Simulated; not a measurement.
## A barrier at the coupled-cluster level

Start structure (BH$_{3}$Cl$_{2}$F$_{2}$, closed shell), relaxed at PBE0-D4/def2-TZVP:

```tsv
atom	x (Å)	y (Å)	z (Å)
B1	-0.3501	0.8148	-0.9821
H2	0.5671	1.4220	-0.5470
Cl3	-0.0770	-0.8468	-1.5314
Cl4	-1.8688	1.5645	-1.3005
H5	0.0175	-0.3623	1.5854
F6	-0.6957	0.2290	1.4470
H7	1.1126	-1.4125	0.2043
F8	1.2944	-1.4086	1.1242
```

The step: BHCl₂ ([Cl][BH][Cl]) + HF + HF → BCl₂F ([F][B]([Cl])[Cl]) + HF + H₂; bonds formed: B1–F6, H2–H7, H5–F8; bonds broken: B1–H2, H5–F6, H7–F8. Basis: def2-TZVPP and def2-QZVPP; cores frozen in the correlated methods. Extrapolation: Hartree–Fock as exp(−7.88 √X), correlation as X^−2.97. Energies below are by CCSD(T) at an estimated basis limit (MP2 extrapolated from triple and quadruple zeta, plus CCSD(T) − MP2 in triple zeta).

Q: What are the electronic barrier and the energy of the step, from the start structure to the end structure? (To be estimated.)

A: By the calculation: Barrier 20.38 kcal/mol; step energy -19.10 kcal/mol (downhill); reverse barrier, their difference, 39.48 kcal/mol. Barrier and step energy count from the start structure, the reverse barrier from the end structure.

The saddle point: One imaginary mode of 1089i cm⁻¹.
```json
{"pair": "B1–F6", "start (Å)": "2.52", "saddle (Å)": "1.51", "end (Å)": "1.32"}
{"pair": "H2–H7", "start (Å)": "2.98", "saddle (Å)": "1.06", "end (Å)": "0.75"}
{"pair": "H5–F8", "start (Å)": "1.71", "saddle (Å)": "1.12", "end (Å)": "0.92"}
{"pair": "B1–H2", "start (Å)": "1.18", "saddle (Å)": "1.30", "end (Å)": "3.10"}
{"pair": "H5–F6", "start (Å)": "0.94", "saddle (Å)": "1.17", "end (Å)": "1.96"}
{"pair": "H7–F8", "start (Å)": "0.94", "saddle (Å)": "1.11", "end (Å)": "2.68"}
```

Zero-point energy (harmonic, PBE0-D4): ZPE is 24.66 kcal/mol at the start and 23.01 kcal/mol at the saddle, so the barrier goes from 20.38 to 18.74 kcal/mol.

The T1 diagnostic stays at or below 0.011.

Labels in which every atom is bracketed show which atoms are joined, not bond orders.

For scale, one of the runs: CCSD(T)/def2-TZVPP, 219 basis functions, launched by `dft run in.yaml --threads 4 --pin off --events-out ev --progress --plain --max-ram 9574MiB`. The run took 110 s on 4 CPU threads of an Arm Neoverse V1 (shared host), with 3.4 GiB of host memory at its peak.
